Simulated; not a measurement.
Reactions of CH$_{4}$MoO$_{2}$S, SMILES `[CH3][Mo](=[O])([OH])=[S]`.

Calculated with an electronic-structure code (gas phase, PBE0-D4/def2-TZVP geometries, no zero-point term in ΔE). CCSD(T)/CBS is the MP2 limit (def2-TZVPP, def2-QZVPP) plus CCSD(T) − MP2 in def2-TZVPP, frozen cores. This one scheme is used for every species. Elements past krypton have def2 core potentials. For Mo outer-core shells are correlated without core-valence functions, which leaves a few kJ/mol of doubt a bond. One conformer a species, not always the lowest.

```
                                                              reaction  CCSD/CBS(def2) (kJ/mol)  CCSD(T)/CBS(def2) (kJ/mol)
  `[CH3][Mo](=[O])([OH])=[S]` + H₂O → `[O]=[Mo]([OH])([OH])=[S]` + CH₄                      -81                         -84
   `[CH3][Mo](=[O])([OH])=[S]` + H–F → `[O]=[Mo]([OH])([F])=[S]` + CH₄                     -105                        -108
`[CH3][Mo](=[O])([OH])=[S]` + NH₃ → `[CH3][Mo]([NH2])(=[O])=[S]` + H₂O                       17                          16
  `[CH3][Mo](=[O])([OH])=[S]` + H–F → `[CH3][Mo](=[O])([F])=[S]` + H₂O                      -20                         -19
  `[CH3][Mo](=[O])([OH])=[S]` + HCl → `[O]=[Mo]([OH])(=[S])[Cl]` + CH₄                     -127                        -133
 `[CH3][Mo](=[O])([OH])=[S]` + NH₃ → `[NH2][Mo](=[O])([OH])=[S]` + CH₄                      -70                         -73
 `[CH3][Mo](=[O])([OH])=[S]` + HCl → `[CH3][Mo](=[O])(=[S])[Cl]` + H₂O                      -36                         -39
```

Largest T1 diagnostic: 0.025, for `[O]=[Mo]([OH])([OH])=[S]`, so its coupled-cluster energy is less sure.

Wall times of runs on species here (2 to 10 atoms): CCSD(T)/def2-QZVPP single point (5 runs), 0.75 to 10 s each on 2 threads; PBE0-D4/def2-TZVP vibrational analysis (13 runs), 0.8 s to 2.9 min each on 2 to 4 threads, plus one NVIDIA H100 GPU for one of the runs. They ran on various AMD EPYC, Arm Neoverse and Intel Xeon processors (where recorded). Some hosts and some GPUs were shared, so the times are rough. The program was a development build.
